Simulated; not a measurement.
`C=C[CH2][GaH2]` + `CB(N)[TeH]` → `C[B]([GaH2])[TeH]` + `C=CCN`  (formal exchange of groups at a Ga–C bond)

Calculated with an electronic-structure code (gas phase, PBE0-D4/def2-TZVP geometries, no zero-point term in ΔE). CBS: MP2 limit from def2 TZ/QZ plus the TZ coupled-cluster correction, frozen cores. Functionals use def2-TZVPP. B3LYP here is the variant with VWN-RPA as its local correlation; programs differ in this. def2 core potentials past Kr. For Ga, Te outer-core shells are correlated without core-valence functions, which leaves a few kJ/mol of doubt a bond. Scalar relativity is left out up to krypton. Each species was taken in one conformer, which may not be the lowest.

`C=C[CH2][GaH2]`:

Z-matrix (Å, degrees):
```
C
C 1 1.464
Ga 1 2.295 2 60.5
C 1 1.354 2 125.1 3 -66.5
H 1 1.089 2 116.4 3 100.5
H 2 1.087 1 115.6 3 106.3
H 2 1.084 1 115.2 3 -118.7
H 3 1.561 1 104.3 2 119.9
H 3 1.561 1 116.5 2 -96.0
H 4 1.082 1 120.9 2 171.2
H 4 1.085 1 121.6 2 -14.7
```

`CB(N)[TeH]`:

```xyz
10

C    -0.768    0.925   -0.827
B     0.003   -0.015    0.166
N     0.896   -0.986   -0.275
Te   -0.372    0.248    2.304
H    -0.551    1.978   -0.627
H    -0.514    0.726   -1.872
H    -1.851    0.809   -0.721
H     1.407   -1.604    0.329
H     1.084   -1.125   -1.255
H     0.667   -0.956    2.778
```

`C[B]([GaH2])[TeH]`:

Cartesian coordinates in Å:
```
C -0.020 1.348 -0.021
B -0.031 -0.195 0.253
Ga 0.178 -1.606 -1.272
Te -0.256 -0.954 2.225
H -0.817 1.606 -0.730
H 0.913 1.631 -0.523
H -0.135 1.979 0.863
H 1.591 -2.127 -1.740
H -1.062 -2.202 -2.043
H -0.362 0.520 2.989
```

`C=CCN`:

Z-matrix (Å, degrees):
```
C
C 1 1.493
N 1 1.460 2 110.9
H 1 1.104 2 108.2 3 -124.6
H 1 1.094 2 109.2 3 119.5
C 2 1.324 1 125.0 3 -124.3
H 2 1.090 1 115.8 3 56.6
H 3 1.013 1 110.2 2 -176.0
H 3 1.013 1 110.1 2 -58.7
H 6 1.084 2 121.7 1 -178.7
H 6 1.086 2 121.3 1 1.3
```

```json
{"level": "PBE-D4", "ΔE (kJ/mol)": "199.7"}
{"level": "r2SCAN-D4", "ΔE (kJ/mol)": "212.3"}
{"level": "B3LYP-D4", "ΔE (kJ/mol)": "198.8"}
{"level": "MP2/CBS(def2)", "ΔE (kJ/mol)": "219.6"}
```

Question: What does CCSD(T)/CBS give? (Estimate.)

Answer: The calculation gave: +203.0 kJ/mol. The listed levels differ from it by -3.3, 9.3, -4.2, 16.6 kJ/mol.

Largest T1 diagnostic among the species: 0.014.

From PBE to PBE0 (25 % exact exchange), in def2-TZVPP and without D4, ΔE moves by +3.4 kJ/mol. In def2-TZVPP, CCSD(T) changes the Hartree–Fock value by +16.5 kJ/mol (the triples alone add +3.4 kJ/mol) and MP2 changes it by +33.1 kJ/mol. The D4 term adds +3.6 kJ/mol with B3LYP and +1.6 kJ/mol with PBE0; it sums over pairs of atoms, weighted by their polarisabilities, and B3LYP, whose exchange is more repulsive, gets the larger term.

CCSD(T)/CBS has its own doubt, a few kJ/mol and more with outer-core shells, so smaller differences from it don't rank the levels.

Wall-clock times of runs on species here (10 to 11 atoms): PBE-D4/def2-TZVPP single point (4 runs), 1.4 to 3.1 s each; PBE0-D4/def2-TZVPP single point (4 runs), 1.6 to 4.2 s each; B3LYP-D4/def2-TZVPP single point (4 runs), 2.6 to 6.5 s each; PBE0-D4/def2-TZVP relaxation (4 runs), 14 s to 2.7 min each; CCSD(T)/def2-TZVPP single point (4 runs), 61 s to 4.9 min each; PBE0-D4/def2-TZVP vibrational analysis (3 runs), 86 s to 3.2 min each. They ran on 2 to 4 threads of various Arm Neoverse and Intel Xeon processors (where recorded). Some hosts were shared with other jobs. The program was a development build.
